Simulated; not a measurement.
A set of 12 reactions (substitution), with CCSD(T)/CBS values in kJ/mol:

```tsv
reaction	ΔE
`CCCCCSC` + HCl → `CCCCCCl` + CH₃SH	14.8
`C=C(O)C(=N)O` + H–F → `C=C(F)C(=N)O` + H₂O	28.9
`CC(F)(F)CF` + `OCC(F)(F)F` → `FCC(F)(F)OCC(F)(F)F` + CH₄	5.9
`CO[SiH2]S[SiH3]` + `C#CCO` → `C#CCOC` + `O[SiH2]S[SiH3]`	-14.4
`C=CCCCCCCCC` + `Sc1ccccc1` → `CCSc1ccccc1` + `C=CCCCCCC`	-1.8
`C=CCCCCCCCC` + H₂S → `C=CCCS` + `CCCCCC`	13.3
`C=C[CH2][InH][F]` + H–F → `F[CH2][InH][F]` + `C=C`	94.6
`C[CH2][Al]([SH])[SH]` + `CCC(=O)O` → `CCOC(=O)CC` + `[SH][AlH][SH]`	63.4
`CC(F)CBr` + HCl → `CC(F)CCl` + HBr	6.7
`C[O][W](=[NH])(=[NH])[F]` + `N=C(N)S` → `CSC(=N)N` + `[NH]=[W](=[NH])([OH])[F]`	-42.9
`CSC(=N)O` + `C[SiH2]O` → `CO[SiH2]C` + `N=C(O)S`	57.9
`C=CCCCCCCCC` + H₂S → `CCCCCCS` + `C=CCC`	8.4
```

Computed with an electronic-structure code on PBE0-D4/def2-TZVP structures; ΔE is electronic, products minus reactants. CBS: MP2 limit from def2 TZ/QZ plus the TZ coupled-cluster correction, frozen cores. This one scheme is used for every species. DFT in def2-TZVPP. B3LYP here is the variant with VWN-RPA as its local correlation; programs differ in this. Elements past krypton have def2 core potentials. For Br, In, W outer-core shells are correlated without core-valence functions, which leaves a few kJ/mol of doubt a bond. Scalar relativity is left out up to krypton. One conformer a species, not always the lowest.

Task: Give the mean, mean absolute and largest difference (level minus CCSD(T)/CBS, kJ/mol) for: r2SCAN-D4, B3LYP-D4, ωB97M-V, B2PLYP, PBE, r2SCAN, PBE0, HF/def2-TZVPP, MP2/def2-TZVPP, SCS-MP2/def2-TZVPP, CCSD/def2-TZVPP, HF/def2-QZVPP, SCS-MP2/def2-QZVPP, MP2/CBS(def2). (Estimate.)

Result: Computed: 
| level | mean | mean absolute | largest |
| --- | --- | --- | --- |
| r2SCAN-D4 | -3.5 | 3.5 | -12.5 |
| B3LYP-D4 | -4.0 | 5.5 | -18.2 |
| ωB97M-V | -2.9 | 3.2 | -16.6 |
| B2PLYP | -3.6 | 4.6 | -15.8 |
| PBE | -4.4 | 4.9 | -18.2 |
| r2SCAN | -4.1 | 4.2 | -14.3 |
| PBE0 | -3.2 | 3.5 | -12.7 |
| HF/def2-TZVPP | -7.5 | 12.0 | -33.4 |
| MP2/def2-TZVPP | 1.9 | 3.3 | 11.3 |
| SCS-MP2/def2-TZVPP | -0.8 | 2.0 | 5.1 |
| CCSD/def2-TZVPP | -0.8 | 4.1 | -9.2 |
| HF/def2-QZVPP | -7.6 | 12.2 | -33.5 |
| SCS-MP2/def2-QZVPP | -0.5 | 1.1 | -2.2 |
| MP2/CBS(def2) | 2.3 | 5.2 | 16.8 |

The largest T1 diagnostic in the set is 0.020, for `[NH]=[W](=[NH])([OH])[F]` (customary mark 0.02).

CCSD(T)/CBS is a level of theory with its own doubt, and the functionals carry their triple-zeta basis error, so these figures describe this set and don't rank the functionals.

Wall times of runs on species here (2 to 30 atoms): PBE0-D4/def2-TZVPP single point (43 runs), 0.15 to 13 s each on 2 to 4 threads, plus one NVIDIA H100 GPU for 10 of the runs; CCSD(T)/def2-QZVPP single point (11 runs), 0.75 to 14 s each on 2 to 4 threads, plus one NVIDIA H100 GPU for 4 of the runs; MP2/def2-QZVPP single point (32 runs), 4.2 to 39 s each on 2 to 4 threads, plus one NVIDIA H100 GPU for 10 of the runs; PBE0-D4/def2-TZVP vibrational analysis (29 runs), 0.8 s to 4.1 min each on 2 to 4 threads, plus one NVIDIA H100 GPU for 2 of the runs. They ran on various AMD EPYC, Arm Neoverse and Intel Xeon processors (where recorded). Some hosts and some GPUs were shared with other jobs. The program was a development build.
